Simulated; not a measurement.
Species: Ru. Configuration: [Kr] 4d7 5s1.

Calculated with a radial shooting solver on a logarithmic mesh with Libxc functionals: Dirac Kohn-Sham, PBE, spin-unpolarised, spherical densities, finite nucleus; open shells fill j = l - 1/2 first; Fermi nuclear charge, rms radius 4.4809 fm.

Energy parts (hartree):
part                        energy
total                  -4531.47898
kinetic                 4715.40051
electron-nucleus      -10962.36034
Hartree                 1849.13250
exchange-correlation    -133.65164

Orbitals (lengths in bohr, moments of r in powers of bohr; <r^-3> diverges for s and p1/2):
| orbital | occ. | eigenvalue (hartree) | <r^4> | <r^-3> | <r> | small-component weight |
|---|---|---|---|---|---|---|
| 1s1/2 | 2 | -805.7346 | 5.909e-06 | - | 0.03344 | 2.58e-02 |
| 2s1/2 | 2 | -115.8188 | 0.001075 | - | 0.1453 | 5.34e-03 |
| 2p1/2 | 2 | -107.0180 | 0.0007079 | - | 0.1236 | 5.35e-03 |
| 2p3/2 | 4 | -102.2067 | 0.0008016 | 2801 | 0.1284 | 5.16e-03 |
| 3s1/2 | 2 | -20.39377 | 0.05313 | - | 0.4024 | 1.46e-03 |
| 3p1/2 | 2 | -16.97933 | 0.05397 | - | 0.3956 | 1.40e-03 |
| 3p3/2 | 4 | -16.16301 | 0.05973 | 482.3 | 0.4063 | 1.35e-03 |
| 3d3/2 | 4 | -10.12019 | 0.05850 | 72.03 | 0.3821 | 1.24e-03 |
| 3d5/2 | 6 | -9.96116 | 0.06044 | 68.34 | 0.3856 | 1.22e-03 |
| 4s1/2 | 2 | -2.80219 | 2.104 | - | 1.019 | 3.46e-04 |
| 4p1/2 | 2 | -1.78761 | 3.170 | - | 1.108 | 2.95e-04 |
| 4p3/2 | 4 | -1.66352 | 3.558 | 73.31 | 1.139 | 2.81e-04 |
| 4d3/2 | 4 | -0.19671 | 30.38 | 5.534 | 1.688 | 1.45e-04 |
| 4d5/2 | 3 | -0.18492 | 33.10 | 5.160 | 1.717 | 1.41e-04 |
| 5s1/2 | 1 | -0.15544 | 307.7 | - | 3.393 | 3.22e-05 |

The highest occupied level is 5s1/2 at -4.230 eV. For comparison, the ionisation energy in NIST's Atomic Spectra Database is 7.361 eV (measured). In exact Kohn-Sham theory the highest level is minus the ionisation energy, but local and semilocal functionals leave it too shallow, through self-interaction and a potential that decays too fast; potentials with the right tail come closer. Summed over all electrons, <r^2> = 53.38 bohr^2, which gives a Langevin (diamagnetic) susceptibility term of -42.3 x 10^-6 cm^3/mol. The density falls to 0.001 e/bohr^3 at r = 4.50 bohr.

Beside tabulated values, note that spin-unpolarised runs miss the spin-polarisation part of the exchange energy of open shells.

The run behind this took 0.09 s on one thread (processor not recorded).
